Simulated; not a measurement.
The numbers below are computed, except where a source is named.
Question: Spin polarisation of the 4f13 shell in Tm. Start: [Xe] 4f(up 6.5, down 6.5) 6s2; electrons of 4f are moved from spin down to spin up, other shells keep equal spins. Code: a radial shooting solver on a logarithmic mesh with Libxc functionals. Model: non-relativistic Kohn-Sham, TPSS, spin-polarised, spherical densities, point nucleus; meta-GGA in the generalised Kohn-Sham scheme. Estimate the energy gained and the exchange splitting at a moment of 1 Bohr magnetons.

Answer: At moment 1 the spin-polarisation energy is -0.211 eV and the 4f exchange splitting 0.844 eV, that is 0.844 eV per Bohr magneton; E = -I m^2/4 would give I = 0.844 eV.

Timing: of two timed runs behind this, the shorter took 0.28 s of wall time and the longer 0.29 s, on one thread (processor not recorded).
